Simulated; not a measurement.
Program: an electronic-structure code.

The input (input.yaml):

```yaml
crystal:
  periodic: [false, false, false]
  atoms:
    - { symbol: Si, position_ang: [1.032, 2.2365, -0.3882] }
    - { symbol: C, position_ang: [1.3939, 0.4511, -0.4793] }
    - { symbol: "N", position_ang: [0.1877, -0.4204, -0.6487] }
    - { symbol: C, position_ang: [-0.3418, -0.7379, 0.6527] }
    - { symbol: Si, position_ang: [-1.9572, -1.8045, 0.3983] }
    - { symbol: H, position_ang: [2.2377, 3.0886, -0.2908] }
    - { symbol: H, position_ang: [0.2895, 2.7364, -1.616] }
    - { symbol: H, position_ang: [0.1917, 2.6023, 0.7911] }
    - { symbol: H, position_ang: [2.0342, 0.3308, -1.3206] }
    - { symbol: H, position_ang: [2.0042, 0.1496, 0.4067] }
    - { symbol: H, position_ang: [0.5164, -1.2927, -1.0552] }
    - { symbol: H, position_ang: [0.308, -1.2902, 1.3074] }
    - { symbol: H, position_ang: [-0.7608, 0.1884, 1.1715] }
    - { symbol: H, position_ang: [-1.6357, -3.037, -0.2933] }
    - { symbol: H, position_ang: [-2.5259, -2.19, 1.7423] }
    - { symbol: H, position_ang: [-2.9966, -1.0338, -0.3336] }
basis:
  gaussian: { orbitals: STO-3G }
hamiltonian:
  xc: r2scan
neb:
  order_check: false
  images: 7
  f_tol: 0.05
  max_iterations: 8
  final_atoms:
    - { symbol: Si, position_ang: [1.032, 2.2365, -0.3882] }
    - { symbol: C, position_ang: [1.3939, 0.4511, -0.4793] }
    - { symbol: "N", position_ang: [0.1877, -0.4204, -0.6487] }
    - { symbol: C, position_ang: [-0.3418, -0.7379, 0.6527] }
    - { symbol: Si, position_ang: [-1.9572, -1.8045, 0.3983] }
    - { symbol: H, position_ang: [2.2377, 3.0886, -0.2908] }
    - { symbol: H, position_ang: [0.2895, 2.7364, -1.616] }
    - { symbol: H, position_ang: [0.1917, 2.6023, 0.7911] }
    - { symbol: H, position_ang: [2.0342, 0.3308, -1.3206] }
    - { symbol: H, position_ang: [2.0042, 0.1496, 0.4067] }
    - { symbol: H, position_ang: [0.5164, -1.2927, -1.0552] }
    - { symbol: H, position_ang: [0.308, -1.2902, 1.3074] }
    - { symbol: H, position_ang: [-0.7608, 0.1884, 1.1715] }
    - { symbol: H, position_ang: [-3.10183, -1.11549, 0.96027] }
    - { symbol: H, position_ang: [-2.22584, -1.97187, -1.07757] }
    - { symbol: H, position_ang: [-1.80199, -3.159, 0.99095] }
  initial_path:
    images:
      - { positions_ang: [[1.032, 2.2365, -0.3882], [1.3939, 0.4511, -0.4793], [0.1877, -0.4204, -0.6487], [-0.3418, -0.7379, 0.6527], [-1.9572, -1.8045, 0.3983], [2.2377, 3.0886, -0.2908], [0.2895, 2.7364, -1.616], [0.1917, 2.6023, 0.7911], [2.0342, 0.3308, -1.3206], [2.0042, 0.1496, 0.4067], [0.5164, -1.2927, -1.0552], [0.308, -1.2902, 1.3074], [-0.7608, 0.1884, 1.1715], [-1.6357, -3.037, -0.2933], [-2.5259, -2.19, 1.7423], [-2.9966, -1.0338, -0.3336]] }
      - { positions_ang: [[1.0309669, 2.24160913, -0.3403968], [1.37401488, 0.46494847, -0.51502238], [0.15831426, -0.39560474, -0.66704566], [-0.31879658, -0.76279743, 0.63553145], [-1.94725992, -1.81396597, 0.40847525], [2.24308483, 3.0856653, -0.26063435], [0.24490271, 2.78933508, -1.51005565], [0.2444727, 2.56078443, 0.88021361], [1.97688288, 0.37741698, -1.38204092], [2.01595406, 0.12865633, 0.32822635], [0.46252852, -1.24954136, -1.11829106], [0.35113108, -1.34002445, 1.23764179], [-0.70800243, 0.14065218, 1.2041789], [-1.71487246, -3.00139819, 0.13881339], [-2.66567255, -1.87472684, 1.48753292], [-2.77034887, -1.37380891, -0.48282684]] }
      - { positions_ang: [[1.0299338, 2.24671826, -0.29259361], [1.35412976, 0.47879695, -0.55074475], [0.12892851, -0.37080947, -0.68539132], [-0.29579315, -0.78769487, 0.61836289], [-1.93731984, -1.82343195, 0.41865049], [2.24846965, 3.0827306, -0.2304687], [0.20030542, 2.84227016, -1.4041113], [0.2972454, 2.51926886, 0.96932722], [1.91956576, 0.42403397, -1.44348185], [2.02770812, 0.10771266, 0.24975271], [0.40865703, -1.20638272, -1.18138211], [0.39426216, -1.38984891, 1.16788358], [-0.65520486, 0.09290437, 1.23685779], [-1.79404493, -2.96579639, 0.57092679], [-2.80544511, -1.55945368, 1.23276585], [-2.54409774, -1.71381782, -0.63205369]] }
      - { positions_ang: [[1.0289007, 2.25182739, -0.24479041], [1.33424465, 0.49264542, -0.58646713], [0.09954277, -0.34601421, -0.70373698], [-0.27278973, -0.8125923, 0.60119434], [-1.92737976, -1.83289792, 0.42882574], [2.25385448, 3.07979589, -0.20030304], [0.15570813, 2.89520524, -1.29816694], [0.3500181, 2.47775329, 1.05844084], [1.86224864, 0.47065095, -1.50492277], [2.03946218, 0.08676899, 0.17127906], [0.35478555, -1.16322408, -1.24447317], [0.43739324, -1.43967336, 1.09812537], [-0.60240729, 0.04515655, 1.26953669], [-1.87321739, -2.93019458, 1.00304018], [-2.94521766, -1.24418053, 0.97799877], [-2.31784662, -2.05382674, -0.78128053]] }
      - { positions_ang: [[1.0278676, 2.25693652, -0.19698721], [1.31435953, 0.5064939, -0.62218951], [0.07015703, -0.32121895, -0.72208264], [-0.2497863, -0.83748973, 0.58402578], [-1.91743968, -1.8423639, 0.43900098], [2.25923931, 3.07686119, -0.17013739], [0.11111084, 2.94814031, -1.19222259], [0.40279079, 2.43623772, 1.14755445], [1.80493152, 0.51726793, -1.5663637], [2.05121624, 0.06582533, 0.09280541], [0.30091407, -1.12006545, -1.30756423], [0.48052432, -1.48949782, 1.02836716], [-0.54960972, -0.00259126, 1.30221559], [-1.95238986, -2.89459277, 1.43515358], [-3.08499021, -0.92890737, 0.72323169], [-2.09159549, -2.39383565, -0.93050738]] }
      - { positions_ang: [[1.0289007, 2.25182739, -0.24479041], [1.33424465, 0.49264542, -0.58646713], [0.09954277, -0.34601421, -0.70373698], [-0.27278973, -0.8125923, 0.60119434], [-1.92737976, -1.83289792, 0.42882574], [2.25385448, 3.07979589, -0.20030304], [0.15570813, 2.89520524, -1.29816694], [0.3500181, 2.47775329, 1.05844084], [1.86224864, 0.47065095, -1.50492277], [2.03946218, 0.08676899, 0.17127906], [0.35478555, -1.16322408, -1.24447317], [0.43739324, -1.43967336, 1.09812537], [-0.60240729, 0.04515655, 1.26953669], [-2.23974989, -2.44981708, 1.31643268], [-2.87020266, -1.18964803, 0.27303127], [-2.01919412, -2.58512674, -0.45014303]] }
      - { positions_ang: [[1.0299338, 2.24671826, -0.29259361], [1.35412976, 0.47879695, -0.55074475], [0.12892851, -0.37080947, -0.68539132], [-0.29579315, -0.78769487, 0.61836289], [-1.93731984, -1.82343195, 0.41865049], [2.24846965, 3.0827306, -0.2304687], [0.20030542, 2.84227016, -1.4041113], [0.2972454, 2.51926886, 0.96932722], [1.91956576, 0.42403397, -1.44348185], [2.02770812, 0.10771266, 0.24975271], [0.40865703, -1.20638272, -1.18138211], [0.39426216, -1.38984891, 1.16788358], [-0.65520486, 0.09290437, 1.23685779], [-2.52710993, -2.00504139, 1.19771179], [-2.65541511, -1.45038868, -0.17716915], [-1.94679274, -2.77641782, 0.03022131]] }
      - { positions_ang: [[1.0309669, 2.24160913, -0.3403968], [1.37401488, 0.46494847, -0.51502238], [0.15831426, -0.39560474, -0.66704566], [-0.31879658, -0.76279743, 0.63553145], [-1.94725992, -1.81396597, 0.40847525], [2.24308483, 3.0856653, -0.26063435], [0.24490271, 2.78933508, -1.51005565], [0.2444727, 2.56078443, 0.88021361], [1.97688288, 0.37741698, -1.38204092], [2.01595406, 0.12865633, 0.32822635], [0.46252852, -1.24954136, -1.11829106], [0.35113108, -1.34002445, 1.23764179], [-0.70800243, 0.14065218, 1.2041789], [-2.81446996, -1.56026569, 1.07899089], [-2.44062755, -1.71112934, -0.62736958], [-1.87439137, -2.96770891, 0.51058566]] }
      - { positions_ang: [[1.032, 2.2365, -0.3882], [1.3939, 0.4511, -0.4793], [0.1877, -0.4204, -0.6487], [-0.3418, -0.7379, 0.6527], [-1.9572, -1.8045, 0.3983], [2.2377, 3.0886, -0.2908], [0.2895, 2.7364, -1.616], [0.1917, 2.6023, 0.7911], [2.0342, 0.3308, -1.3206], [2.0042, 0.1496, 0.4067], [0.5164, -1.2927, -1.0552], [0.308, -1.2902, 1.3074], [-0.7608, 0.1884, 1.1715], [-3.10183, -1.11549, 0.96027], [-2.22584, -1.97187, -1.07757], [-1.80199, -3.159, 0.99095]] }
  n_images: 5
```

Command:

```bash
$ dft run input.yaml --threads 1 --pin off --max-ram 2048MiB --backend cpu --events-out ev --progress --plain --runs-dir out
```

Task: Does this input run?

Result: The program refused the input.

```
Error: YAML parse error: error: line 57 column 3: unknown field `n_images`, expected one of images, spring, climbing, order_check, relax_end_points, f_tol, exx_force_gate, max_iterations, max_displacement, density_extrapolation, optimiser, initial_path, freeze_fraction, magnetization_jump, magnetization_bend, levels_near_fermi, parallel_images, constraints, final_atoms
  --> <input>:57:3
   |
55 |       - { positions_ang: [[1.0309669, 2.24160913, -0.3403968], [1.3…
56 |       - { positions_ang: [[1.032, 2.2365, -0.3882], [1.3939, 0.4511…
57 |   n_images: 5
   |   ^ unknown field `n_images`, expected one of images, spring, climbing, order_check, relax_end_points, f_tol, exx_force_gate, max_iterations, max_displacement, density_extrapolation, optimiser, initial_path, freeze_fraction, magnetization_jump, magnetization_bend, levels_near_fermi, parallel_images, constraints, final_atoms
```

Run time: the r2SCAN/STO-3G path search behind this (16 atoms in its input) lasted 0.03 s of wall time on one thread of Intel Xeon at 2.7 GHz. The host was shared, and the program was a development build.
